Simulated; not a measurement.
Program: an electronic-structure code. Geometries: PBE0-D4/def2-TZVP. ΔE: electronic, gas phase. CBS: MP2 limit from def2 TZ/QZ plus the TZ coupled-cluster correction, frozen cores. Functionals use def2-TZVPP. B3LYP here is the variant with VWN-RPA as its local correlation; programs differ in this. HSE06 is defined as in plane-wave codes. For Br, Ti outer-core shells are correlated without core-valence functions, which leaves a few kJ/mol of doubt a bond. Scalar relativity is left out up to krypton. One conformer a species, not always the lowest.

Consider the ligand exchange at a Ti–O bond: `[OH][Ti-]1([F])([F])[O]C=CC=[O+]1` + HBr → `[OH][Ti]([F])([F])[Br]` + `O=C/C=C\O`.

`[OH][Ti-]1([F])([F])[O]C=CC=[O+]1`:

Z-matrix (Å, degrees):
```
Ti
C 1 3.004
F 1 1.772 2 104.3
O 1 1.973 2 17.6 3 1.3
F 1 1.761 2 122.7 3 109.1
C 1 3.048 2 46.7 3 178.2
O 1 1.786 2 112.9 3 -105.7
O 1 2.048 2 64.1 3 176.8
H 1 2.437 2 121.4 3 -85.9
C 2 1.378 1 97.9 3 -179.4
H 2 1.095 1 143.0 3 1.7
H 6 1.097 1 145.6 2 179.3
H 10 1.080 2 120.0 1 -178.8
```

HBr:

Z-matrix (Å, degrees):
```
Br
H 1 1.420
```

`[OH][Ti]([F])([F])[Br]`:

```xyz
6

O    -1.314    0.340    0.240
Ti    0.319   -0.272    0.024
F     0.524   -0.810   -1.623
F     0.578   -1.595    1.130
Br    1.859    1.454    0.435
H    -1.966    0.883   -0.205
```

`O=C/C=C\O`:

```xyz
9

O    -0.806   -1.490    0.481
C     0.355   -1.176    0.197
C     0.741    0.148   -0.170
C    -0.213    1.118   -0.210
O    -1.470    0.904    0.070
H     1.138   -1.952    0.226
H     1.769    0.378   -0.412
H     0.012    2.147   -0.481
H    -1.527   -0.077    0.300
```

```tsv
level	ΔE (kJ/mol)	difference from CCSD(T)/CBS
LDA (SPW92)	4.1	-17.0
PBE-D4	-1.0	-22.1
revPBE-D4	2.2	-18.9
r2SCAN-D4	11.1	-10.0
PBE0-D4	5.5	-15.6
B3LYP-D4	15.1	-6.0
r2SCANh-D4	12.2	-8.9
r2SCAN0-D4	14.3	-6.8
BHLYP-D4	26.2	5.1
CAM-B3LYP-D4	20.6	-0.5
ωB97X-V	15.7	-5.4
ωB97M-V	15.3	-5.8
B2PLYP	5.8	-15.3
PBE-QIDH	5.9	-15.2
PBE	-8.0	-29.1
revPBE	-15.1	-36.2
BLYP	-2.4	-23.5
r2SCAN	8.6	-12.5
PBE0	-0.8	-21.9
B3LYP	4.4	-16.7
r2SCANh	9.6	-11.5
r2SCAN0	11.5	-9.6
HSE06	-1.7	-22.8
BHLYP	18.2	-2.9
CAM-B3LYP	14.1	-7.0
LC-ωPBE	6.4	-14.7
RPA@PBE/def2-TZVPP	21.6	0.5
HF/def2-SVP	44.7	23.6
MP2/def2-SVP	14.3	-6.8
CCSD/def2-SVP	35.0	13.9
CCSD(T)/def2-SVP	29.6	8.5
HF/def2-TZVPP	34.1	13.0
MP2/def2-TZVPP	3.7	-17.4
CCSD/def2-TZVPP	25.0	3.9
HF/def2-QZVPP	33.8	12.7
MP2/def2-QZVPP	4.0	-17.1
SCS-MP2/def2-QZVPP	10.2	-10.9
HF/CBS(def2)	33.7	12.6
MP2/CBS(def2)	4.4	-16.7
CCSD/CBS(def2)	25.7	4.6
CCSD(T)/CBS	21.1	0
```

Largest T1 diagnostic among the species: 0.023, so the coupled-cluster value is less sure than usual.

Leaving LDA and LC-ωPBE aside and taking each functional with its dispersion term where it has one, the values spread over 27.1 kJ/mol, from PBE-D4 to BHLYP-D4. LDA lies +12.0 kJ/mol from PBE without D4. The D4 term adds +10.7 kJ/mol with B3LYP and +6.3 kJ/mol with PBE0; it sums over pairs of atoms, weighted by their polarisabilities, and B3LYP, whose exchange is more repulsive, gets the larger term.

CCSD(T)/CBS has its own doubt, a few kJ/mol and more with outer-core shells, so smaller differences from it don't rank the levels.

Wall-clock times of runs on species here (2 to 13 atoms): revPBE-D4/def2-TZVPP single point (4 runs), 0.59 to 4.3 s each on 2 to 4 threads, plus one NVIDIA H100 GPU for one of the runs; CAM-B3LYP-D4/def2-TZVPP single point (4 runs), 0.53 to 7 s each on 2 to 4 threads, plus one NVIDIA H100 GPU for one of the runs; r2SCANh-D4/def2-TZVPP single point (4 runs), 0.85 to 4 s each on 2 to 4 threads, plus one NVIDIA H100 GPU for one of the runs; B97M-V/def2-TZVPP single point (4 runs), 1.4 to 7.5 s each on 2 to 4 threads, plus one NVIDIA H100 GPU for one of the runs; wB97M-V/def2-TZVPP single point (4 runs), 1.5 to 11 s each on 2 to 4 threads, plus one NVIDIA H100 GPU for one of the runs; PBE0-D4/def2-TZVP vibrational analysis (4 runs), 3.5 s to 1.7 min each on 2 to 4 threads, plus one NVIDIA H100 GPU for one of the runs. They ran on AMD EPYC 7R13 or Intel Xeon Platinum 8488C (where recorded). Some hosts and some GPUs were shared, so the times are rough. The program was a development build.
